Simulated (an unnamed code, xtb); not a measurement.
Bond length: GFN2-xTB against PBE0 for 8 species with Cl–Ge bonds (Å; each level at its own relaxed geometries; xtb for GFN2-xTB; the unnamed code for the rest; where no basis is named, def2-TZVP; DFT functionals carry a dispersion term only where D3 is named).

| species | quantity | GFN2-xTB | PBE | PBE0 | GFN2-xTB − PBE0 |
|---|---|---|---|---|---|
| GeCl3(OH), singlet | mean Cl–Ge bond | 2.111 | 2.143 | 2.120 | -0.009 |
| ClGe2H3, [Cl][Ge][GeH3] (Cs), singlet | mean Cl–Ge bond | 2.135 | 2.211 | 2.190 | -0.055 |
| GeCl(OH)3, singlet | mean Cl–Ge bond | 2.099 | 2.174 | 2.148 | -0.049 |
| GeCl4, singlet | mean Cl–Ge bond | 2.127 | 2.140 | 2.117 | +0.010 |
| [Cl3Ge]+, singlet | mean Cl–Ge bond | 2.058 | 2.068 | 2.045 | +0.013 |
| GeOCl2, singlet | mean Cl–Ge bond | 2.086 | 2.137 | 2.110 | -0.023 |
| GeHCl3, singlet | mean Cl–Ge bond | 2.111 | 2.149 | 2.127 | -0.016 |
| Ge(Me)3Cl (SMILES [CH3][Ge]([CH3])([CH3])[Cl]), singlet | mean Cl–Ge bond | 2.133 | 2.205 | 2.184 | -0.051 |

Over these rows GFN2-xTB lies above PBE0 in 2 and below it in 6. Mean signed difference -0.023 Å (median -0.020), mean absolute 0.028 Å. Range: -0.055 (ClGe2H3, [Cl][Ge][GeH3] (Cs), singlet) to +0.013 ([Cl3Ge]+, singlet); nearest: GeCl3(OH), singlet.

PBE0 is itself an approximate functional, so these are differences between two approximations. How the rows were picked: each rests on the lowest structure that PBE0 found for a species, here main-group singlets alone whose bonds of this kind lie within 0.06 Å of each other, and only if it has the bonds drawn (isomer and cluster sets apart). 9 such values of this class stand on points that pass the checks (modes over 15 cm⁻¹, clear bonding, no singlet with degenerate open orbitals and, where defined, T1 under 0.022 for singlets or 0.03 for open shells and <S²> within 0.1 of the pure value); species with a large T1 in CCSD(T) are not taken. For 8 of them GFN2-xTB reaches like points (same bonds, angles within 12°, torsions within 30°, angle sums at three-coordinate atoms within 8°) that pass too; the other 1 are left out, so the spread may be understated. All of them are shown. Differences are taken before rounding.
